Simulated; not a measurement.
The numbers below are computed, except where a source is named.
Species: the molybdenum ion Mo32+. Configuration: [He] 2s2 2p5.5 3d0.5 (fractional occupations, a model configuration).

Level of theory: Dirac Kohn-Sham, exchange-only LDA, spin-unpolarised, spherical densities, finite nucleus; open shells are shared between the two j in proportion to 2j + 1; Fermi nuclear charge, rms radius 4.4091 fm (a radial shooting solver on a logarithmic mesh with Libxc functionals).

Energy parts (hartree):
| part | energy |
|---|---|
| total | -3188.53101 |
| kinetic | 3326.09352 |
| electron-nucleus | -6850.97103 |
| Hartree | 398.76853 |
| exchange | -62.42202 |

Orbitals (lengths in bohr, moments of r in powers of bohr; <r^-3> diverges for s and p1/2; r(max) is where P^2 peaks):
orbital     occ.  eigenvalue (hartree)     <r^2>  <r^-3>   r(max)  <1/r>  small-component weight
1s1/2          2             -795.5381  0.001668       -  0.02289  43.54                2.35e-02
2s1/2          2             -165.7198   0.02647       -   0.1283  10.15                5.04e-03
2p1/2    1.83333             -158.7240   0.01976       -  0.09936  10.10                5.02e-03
2p3/2    3.66667             -154.5933   0.02098    2522   0.1031  9.629                4.87e-03
3d3/2        0.2             -60.58720    0.1070   109.8   0.2593  3.863                1.76e-03
3d5/2        0.3             -60.33463    0.1082   104.8   0.2610  3.831                1.75e-03

The highest occupied level is 3d5/2 at -1641.8 eV. The density falls to 0.001 e/bohr^3 at r = 0.80 bohr.

Cost: the run behind this took 0.06 s on one thread (processor not recorded).
